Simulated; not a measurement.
Frontier orbitals of C2H8GaNO2 (`C[N](C)[Ga]([OH])[OH]`).

The species carries charge 0 and has multiplicity 1. Correlated methods include outer-core shells of Ga, which these sets cover unevenly. Scalar relativity is left out up to krypton. The structure was optimised at the PBE0-D4/def2-TZVP level. It is one conformer, not always the lowest. Basis def2-TZVPP.

```csv
functional,HOMO (eV),LUMO (eV),gap (eV)
PBE,-5.08,-1.35,3.73
BLYP,-4.98,-1.35,3.63
B97M-V,-5.43,-1.25,4.18
PBE0,-6.38,-0.41,5.97
ωB97X-V,-8.76,1.61,10.37
ωB97M-V,-8.69,1.31,10.00
```

A quarter of exact exchange (PBE0) shifts PBE's HOMO by −1.30 eV and its LUMO by +0.94 eV; full exchange at long range (ωB97M-V) shifts them by −3.61 and +2.67 eV. The gap opens from 3.72 to 10.00 eV, since occupied levels lose self-interaction and empty ones feel all the electrons. A positive LUMO is unbound and depends on the basis.

Wall times of runs on this molecule (14 atoms): PBE0-D4/def2-TZVPP single point, 6.5 s; PBE0-D4/def2-TZVP vibrational analysis, 7.8 min. They ran on 4 threads of Arm Neoverse V1. The hosts were shared, so the times are rough. The program was a development build.
